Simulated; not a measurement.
A set of 12 reactions (ligand exchange), with CCSD(T)/CBS values in kJ/mol:

```json
{"reaction": "`C[NH][GeH2][SiH3]` + `CSBO` → `CSBO[SiH3]` + `C[NH][GeH3]`", "ΔE": "-74.3"}
{"reaction": "`[Cl][Ga]([Cl])[I]` + HBr → `[Cl][Ga]([Cl])[Br]` + HI", "ΔE": "7.2"}
{"reaction": "`CN([SiH3])[SiH2]Cl` + `[OH][GeH]([F])[SH]` → `[OH][GeH]([F])[S][SiH3]` + `CN[SiH2]Cl`", "ΔE": "-11.0"}
{"reaction": "`C[S][Sn][NH2]` + `[SiH3]N[SiH3]` → `[NH2][Sn][N]([SiH3])[SiH3]` + CH₃SH", "ΔE": "33.1"}
{"reaction": "`[SiH3][AlH][S][SiH3]` + HBr → `[SiH3][AlH][Br]` + `[SiH3]S`", "ΔE": "-39.5"}
{"reaction": "`BC1=C(S)C1` + H–F → `BF` + `SC1=CC1`", "ΔE": "-82.5"}
{"reaction": "`[OH][AlH][AlH2]` + `OCF` → `[OH][AlH][O]CF` + `[AlH3]`", "ΔE": "-140.4"}
{"reaction": "`[BH2][SnH]([CH3])[SiH3]` + `[NH2][AlH2]` → `B[NH][AlH2]` + `[CH3][SnH2][SiH3]`", "ΔE": "-134.8"}
{"reaction": "`[CH3][AlH][SiH3]` + `O[SiH2]S` → `O[SiH2]S[SiH3]` + `[CH3][AlH2]`", "ΔE": "-55.2"}
{"reaction": "`CBP` + `N[SiH2]F` → `F[SiH2]NP` + `BC`", "ΔE": "55.1"}
{"reaction": "`NC([TeH])[SiH2]F` + `BC(=C)O` → `BC(=C)O[SiH2]F` + `NC[TeH]`", "ΔE": "-83.5"}
{"reaction": "`[CH3][AlH][SiH3]` + `NBO` → `[CH3][AlH][O]BN` + SiH₄", "ΔE": "-143.4"}
```

Isolated molecules relaxed with PBE0-D4/def2-TZVP; ΔE leaves out vibrations. CCSD(T)/CBS is the MP2 limit (def2-TZVPP, def2-QZVPP) plus CCSD(T) − MP2 in def2-TZVPP, frozen cores. This one scheme is used for every species. DFT in def2-TZVPP. B3LYP here is the variant with VWN-RPA as its local correlation; programs differ in this. Elements past krypton have def2 core potentials. For Br, Ga, Ge, I, Sn, Te outer-core shells are correlated without core-valence functions, which leaves a few kJ/mol of doubt a bond. Scalar relativity is left out up to krypton. Each species was taken in one conformer, which may not be the lowest.

**Question.** Give the mean, mean absolute and largest difference (level minus CCSD(T)/CBS, kJ/mol) for: PBE0-D4, B3LYP-D4, PBE, PBE0, B3LYP, MP2/def2-TZVPP, SCS-MP2/def2-TZVPP, CCSD/def2-TZVPP, CCSD(T)/def2-TZVPP, HF/def2-QZVPP, SCS-MP2/def2-QZVPP, HF/CBS(def2), MP2/CBS(def2), CCSD/CBS(def2). (Estimate.)

**Answer.** The calculation gave: 
```json
{"level": "PBE0-D4", "mean": "7.4", "mean absolute": "9.2", "largest": "17.8"}
{"level": "B3LYP-D4", "mean": "-0.5", "mean absolute": "3.1", "largest": "-7.6"}
{"level": "PBE", "mean": "11.2", "mean absolute": "13.4", "largest": "23.8"}
{"level": "PBE0", "mean": "7.2", "mean absolute": "10.1", "largest": "18.1"}
{"level": "B3LYP", "mean": "-0.8", "mean absolute": "5.1", "largest": "16.1"}
{"level": "MP2/def2-TZVPP", "mean": "-3.1", "mean absolute": "4.2", "largest": "-11.8"}
{"level": "SCS-MP2/def2-TZVPP", "mean": "-5.7", "mean absolute": "6.5", "largest": "-11.6"}
{"level": "CCSD/def2-TZVPP", "mean": "-2.4", "mean absolute": "3.9", "largest": "-9.2"}
{"level": "CCSD(T)/def2-TZVPP", "mean": "-0.6", "mean absolute": "2.3", "largest": "-4.3"}
{"level": "HF/def2-QZVPP", "mean": "-13.9", "mean absolute": "16.7", "largest": "-36.2"}
{"level": "SCS-MP2/def2-QZVPP", "mean": "-5.6", "mean absolute": "6.1", "largest": "-12.1"}
{"level": "HF/CBS(def2)", "mean": "-14.0", "mean absolute": "16.8", "largest": "-36.5"}
{"level": "MP2/CBS(def2)", "mean": "-2.5", "mean absolute": "4.5", "largest": "-12.8"}
{"level": "CCSD/CBS(def2)", "mean": "-1.8", "mean absolute": "2.3", "largest": "-6.6"}
```

The largest T1 diagnostic in the set is 0.016, for `C[S][Sn][NH2]` (customary mark 0.02).

CCSD(T)/CBS is a level of theory with its own doubt, and the functionals carry their triple-zeta basis error, so these figures describe this set and don't rank the functionals.

Wall-clock times of runs on species here (2 to 13 atoms): PBE0-D4/def2-TZVPP single point (46 runs), 0.15 to 15 s each on 2 to 4 threads; B3LYP-D4/def2-TZVPP single point (46 runs), 0.25 to 17 s each on 2 to 4 threads; CCSD(T)/def2-QZVPP single point (12 runs), 0.75 s to 6.2 min each on 2 to 4 threads, plus one NVIDIA H100 GPU for 3 of the runs; PBE0-D4/def2-TZVP relaxation (46 runs), 0.76 s to 3.1 min each on 2 to 4 threads, plus one NVIDIA H100 GPU for one of the runs; CCSD(T)/def2-TZVPP single point (46 runs), 0.25 s to 9.6 min each on 2 to 4 threads, plus one NVIDIA H100 GPU for 2 of the runs; PBE0-D4/def2-TZVP vibrational analysis (39 runs), 1.2 s to 6.5 min each on 2 to 4 threads. They ran on various AMD EPYC, Arm Neoverse and Intel Xeon processors (where recorded). Some hosts and some GPUs were shared, and the program was a development build.
